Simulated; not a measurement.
Cost and result up the ladder for WO2(CH3)2 (C2H6O2W) (11 atoms). Total charge 0; singlet. Geometry: PBE0-D4/def2-SVP.

Cartesian coordinates in Å:
```
W 0.686 -0.372 -0.096
O 2.211 0.383 -0.142
O 0.866 -2.054 -0.290
C -0.472 0.361 -1.697
H 0.003 0.176 -2.674
H -0.608 1.452 -1.584
H -1.460 -0.131 -1.698
C -0.183 -0.006 1.789
H -1.180 -0.479 1.834
H -0.288 1.082 1.944
H 0.425 -0.411 2.614
```

The program on 4 threads of Intel Xeon 6975P-C on a shared host. Times are rough, and most runs start from the orbitals of an earlier one. CAM-B3LYP-D4/def2-TZVP serves as the yardstick here, not as an exact answer. Binding counts from free atoms at the same level (W quintet, O triplet, C triplet, H doublet; other spins of the atoms weren't run), without zero-point energy or a counterpoise term.

In the def2 sets W takes a core potential; there is no spin–orbit coupling. Correlated methods freeze 4 core orbitals; core or outer-core shells of W are correlated, in sets that lack core-valence functions.

Correlated methods converge slowly with the basis.

| level | functions | wall time |
| --- | --- | --- |
| LDA (SPW92)/def2-TZVP | 200 | 0.65 s |
| BHLYP-D4/def2-TZVP | 200 | 1.4 s |
| CAM-B3LYP-D4/def2-TZVP | 200 | 1.6 s |
| CCSD(T)/def2-TZVP | 200 | 32 s |

Q: Estimate what each level gives for the binding energy per atom (eV).

A: 
| level | binding energy per atom (eV) | difference from CAM-B3LYP-D4/def2-TZVP (eV) |
| --- | --- | --- |
| LDA (SPW92)/def2-TZVP | 5.05 | 0.72 |
| BHLYP-D4/def2-TZVP | 4.09 | -0.24 |
| CAM-B3LYP-D4/def2-TZVP | 4.34 | 0.00 |
| CCSD(T)/def2-TZVP | 4.24 | -0.10 |
